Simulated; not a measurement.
Gas-phase electronic energies from the program, PBE0-D4/def2-TZVP geometries. CCSD(T)/CBS adds triple-zeta CCSD(T) − MP2 to the extrapolated MP2 energy (def2 sets, frozen cores). This one scheme is used for every species. DFT in def2-TZVPP. One conformer a species, not always the lowest.

`C[SiH]([AlH2])O[SiH3]` → `[CH3][AlH2]` + `[SiH]O[SiH3]`  (silylene formation by 1,1-elimination)

`C[SiH]([AlH2])O[SiH3]`:

Cartesian coordinates in Å:
```
C 1.675 0.599 0.777
Si -0.089 -0.019 0.643
Al -0.438 -2.253 1.632
O -0.544 -0.041 -0.948
Si -1.048 0.911 -2.174
H 1.980 0.643 1.826
H 1.766 1.604 0.355
H 2.371 -0.057 0.248
H -0.956 0.980 1.352
H -1.206 -3.411 0.859
H 0.101 -2.557 3.100
H -2.160 1.792 -1.725
H 0.067 1.766 -2.665
H -1.520 0.042 -3.280
```

`[CH3][AlH2]`:

```xyz
7

C     0.469    0.735   -0.201
Al   -0.581   -0.850    0.234
H     0.314    1.550    0.511
H     1.538    0.488   -0.168
H     0.266    1.109   -1.208
H    -0.981   -1.169    1.740
H    -1.025   -1.864   -0.907
```

`[SiH]O[SiH3]`:

```xyz
7

Si    1.465   -0.092    1.712
O     0.262    0.560    0.797
Si   -0.650    0.283   -0.552
H     1.683   -1.379    0.877
H    -0.241   -0.999   -1.182
H    -2.077    0.222   -0.153
H    -0.442    1.405   -1.499
```

Problem. Is it downhill or uphill in electronic energy at CCSD(T)/CBS, and by how much? (Best estimate.)

Solution. The calculation gave: Uphill: ΔE = +185.6 kJ/mol.

Problem. What do these levels give: ωB97X-V, r2SCAN, HF/def2-TZVPP, SCS-MP2/def2-TZVPP, SCS-MP2/def2-QZVPP, MP2/CBS(def2)? (Best estimate.)

Solution. The program gave: ωB97X-V 194.6, r2SCAN 198.9, HF/def2-TZVPP 171.7, SCS-MP2/def2-TZVPP 179.9, SCS-MP2/def2-QZVPP 183.5, MP2/CBS(def2) 194.5 kJ/mol.

Largest T1 diagnostic among the species: 0.014.

From PBE to PBE0 (25 % exact exchange), in def2-TZVPP and without D4, ΔE moves by +12.8 kJ/mol. The D4 term adds +15.2 kJ/mol with B3LYP and +8.9 kJ/mol with PBE0; it sums over pairs of atoms, weighted by their polarisabilities, and B3LYP, whose exchange is more repulsive, gets the larger term.

B3LYP here is the variant with VWN-RPA as its local correlation; programs differ in this.

Wall times of runs on species here (7 to 14 atoms): PBE0-D4/def2-TZVPP single point (3 runs), 1.2 to 4.1 s each on 2 to 4 threads; wB97X-V/def2-TZVPP single point (3 runs), 3.4 to 11 s each on 2 to 4 threads; PBE0-D4/def2-TZVP relaxation (3 runs), 4.3 s to 1.9 min each on 2 to 4 threads; MP2/def2-QZVPP single point (2 runs), 12 to 32 s each on 2 to 4 threads; PBE0-D4/def2-TZVP vibrational analysis (2 runs), 36 to 63 s each on 2 threads; CCSD(T)/def2-QZVPP single point, 6.2 min on 2 threads. The processor was Arm Neoverse V2 (where recorded). Some hosts were shared, so the times are rough. The program was a development build.
